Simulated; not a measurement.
The numbers below are computed, except where a source is named.
Task: Pa86+, configuration [He] 2s2 2p1. Level of theory: Dirac Kohn-Sham, LB94 model potential, spin-unpolarised, spherical densities, finite nucleus; open shells fill j = l - 1/2 first; Fermi nuclear charge, rms radius 5.6995 fm (a radial shooting solver on a logarithmic mesh with Libxc functionals). Some entries of the table are withheld. Estimate them.

orbital,occ.,eigenvalue (Ry),<1/r> (bohr^-1),r(max) (bohr)
1s1/2,2,-9158.567,120.5,0.008275
2s1/2,2,(1),31.49,(2)
2p1/2,1,-2265.320,31.47,(3)
2p3/2,0,-1972.276,23.42,(4)

Result: 
(1) 2s1/2 eigenvalue (Ry): -2289.539
(2) 2s1/2 r(max) (bohr): 0.04835
(3) 2p1/2 r(max) (bohr): 0.03422
(4) 2p3/2 r(max) (bohr): 0.04267

Cost: the run behind this took 0.03 s of wall time on one thread (processor not recorded).
